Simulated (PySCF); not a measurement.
Geometries of 2 isomers of C3H9FGe, from PBE0-D3(BJ)/def2-SVP geometry optimisation, gas phase (PySCF). One conformer each, no zero-point energy, no frequencies.

**Question.** Which is lower in electronic energy at this level?
A.
```xyz
14
angstrom
C      0.928   -0.893   -0.844
C      0.254   -0.158    0.295
C      0.746    1.268    0.438
F      0.571   -0.834    1.479
Ge    -1.730   -0.245    0.170
H      0.694   -0.422   -1.811
H      0.604   -1.944   -0.883
H      2.022   -0.878   -0.707
H      0.282    1.763    1.303
H      0.515    1.856   -0.463
H      1.839    1.274    0.585
H     -2.167   -1.720    0.119
H     -2.337    0.435    1.410
H     -2.223    0.478   -1.101
```
B.
```xyz
14
angstrom
Ge     0.004   -0.005    0.389
F      0.032   -0.008    2.148
C      1.864   -0.012   -0.165
H      2.392    0.853    0.261
H      1.941    0.037   -1.262
H      2.362   -0.930    0.179
C     -0.928    1.623   -0.112
H     -1.957    1.611    0.276
H     -0.969    1.722   -1.207
H     -0.409    2.501    0.299
C     -0.947   -1.619   -0.116
H     -1.974   -1.597    0.275
H     -0.437   -2.503    0.292
H     -0.992   -1.716   -1.212
```

**Answer.** B. That is GeFMe3, `[CH3][Ge]([CH3])([CH3])[F]`, 47.0 kcal/mol below the other.

```tsv
SMILES	atoms numbered as above	E (Eh)	relative (kcal/mol)	relative (kJ/mol)	dipole (D)
[CH3][Ge]([CH3])([CH3])[F]	–	-2295.72358	0.0	0.0	2.58
C[C](C)(F)[GeH3]	[CH3:1][C:2]([CH3:3])([F:4])[GeH3:5]	-2295.64870	47.0	196.6	1.67
```

Cost: of two timed runs behind this (PBE0-D3(BJ)/def2-SVP geometry optimisation; inputs of 14 atoms), the shorter took 32 s of wall time and the longer 65 s, on one thread of AMD EPYC 9R45 or Intel Xeon Platinum 8488C. The hosts were shared with other jobs, which can slow a run.
